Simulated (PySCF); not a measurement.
## (H2In-mu-NHMe)2: computed shieldings and shifts

(H2In-mu-NHMe)2, C2H12In2N2.

Bonds: In1-N4, In1-N9, N4-C5, N4-In6, In6-N9, N9-C10. In1 carries H2, H3; N4 carries H11; C5 carries H12, H13, H14; In6 carries H7, H8; N9 carries H15; C10 carries H16, H17, H18.

GIAO calculations in PySCF 2.14.0 with density-fitted response routines on the PBE0-D3(BJ)/def2-SVP structure: isolated species, scalar relativity only through the core potential, equivalent atoms averaged; basis pcSseg-1 (def2-TZVP on In).

(1) Give the isotropic shieldings (ppm) with PBE0, wB97X-D.

(2) And the chemical shifts, against references computed in the same way?

(3) Which part of the shielding of N4/N9 depends on the functional?

## Answers

(1) 
| atoms | environment | PBE0 | wB97X-D |
| --- | --- | --- | --- |
| N4/N9 | nitrogen bonded to C, 2 In, H | 230.2 | 234.3 |
| C5/C10 | carbon bonded to N, 3 H | 145.9 | 146.2 |
| H2/H3/H7/H8 | hydrogen on a In bonded to 2 N | 26.18 | 26.39 |
| H12/H13/H14/H16/H17/H18 | hydrogen on a carbon bonded to N | 28.52 | 28.67 |
| H11/H15 | hydrogen on a nitrogen bonded to C, 2 In | 30.63 | 30.89 |
| HOMO–LUMO gap (eV) | – | 6.53 | 9.86 |

(2) 
```csv
atoms,"nucleus, reference",PBE0,wB97X-D
N4/N9,"15N, NH3",35.5,29.7
C5/C10,"13C, TMS",38.5,38.4
H2/H3/H7/H8,"1H, TMS",5.08,4.99
H12/H13/H14/H16/H17/H18,"1H, TMS",2.75,2.71
H11/H15,"1H, TMS",0.64,0.49
```

(3) Diamagnetic: PBE0 318, wB97X-D 317 ppm; paramagnetic: PBE0 -87, wB97X-D -83 ppm. The diamagnetic part, set mainly by inner electrons, hardly moves; the paramagnetic part goes with low-lying magnetically allowed excitations and carries the spread.

In is described by an effective core potential, so it has no shielding of its own here; spin–orbit effects on the atoms bonded to it, which can be large, are absent, and the values of these neighbours are rough. Experimental scales use liquid or dissolved standards, which lie at an offset from isolated NH3 (liquid NH3: subtract about 20 ppm).

Wall time of the runs with 18 atoms in the input: PBE0/pcSseg-1 In:def2-TZVP NMR shielding, 54 s; wB97X-D/pcSseg-1 In:def2-TZVP NMR shielding, 57 s. They ran on one thread of Arm Neoverse V1. Each time covers all that its run computed. The hosts were shared, so the times are rough.
